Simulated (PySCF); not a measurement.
Isomers of C7H10N2Si, from PBE0-D3(BJ)/def2-SVP geometry optimisation, gas phase in PySCF. One conformer each, no zero-point energy, no frequencies.

Task: Which is lower in electronic energy at this level?
A. `[CH2:1]=[CH:2][c:3]1[n:4][n:5][cH:6][c:7]([CH3:8])[c:9]1[SiH3:10]` with C1–C2–C3–N4 -1°: A = 1458, B = 1119, C = 640.5 MHz, dipole 3.57 D
B. `[CH:1]#[C:2][Si@H:3]([CH3:4])[n:5]1[cH:6][n:7][c:8]([CH3:9])[cH:10]1` with C2–Si3–N5–C6 139°: A = 2056, B = 715.7, C = 562.5 MHz, dipole 3.60 D

Result: B. That is `c1n(cnc1C)[Si@@H](C)C#C`, 24.4 kcal/mol below the other.

```json
{"SMILES": "C#C[Si@H](C)n1cnc(C)c1", "mapped SMILES": "[CH:1]#[C:2][Si@H:3]([CH3:4])[n:5]1[cH:6][n:7][c:8]([CH3:9])[cH:10]1", "E (Eh)": "-670.81260", "relative (kcal/mol)": "0.0", "relative (kJ/mol)": "0.0", "dipole (D)": "3.60"}
{"SMILES": "C=Cc1nncc(C)c1[SiH3]", "mapped SMILES": "[CH2:1]=[CH:2][c:3]1[n:4][n:5][cH:6][c:7]([CH3:8])[c:9]1[SiH3:10]", "E (Eh)": "-670.77370", "relative (kcal/mol)": "24.4", "relative (kJ/mol)": "102.1", "dipole (D)": "3.57"}
```

As drawn, the lower has a C≡C bond, which the higher lacks; the higher has an N–N linkage and a C=C bond outside aromatic rings, which the lower lacks.

Of two timed runs behind this (PBE0-D3(BJ)/def2-SVP geometry optimisation; inputs of 20 atoms), the shorter took 3.1 min of wall time and the longer 4.6 min, on one thread of Arm Neoverse V2 (where recorded). Some hosts were shared with other jobs, which can slow a run.
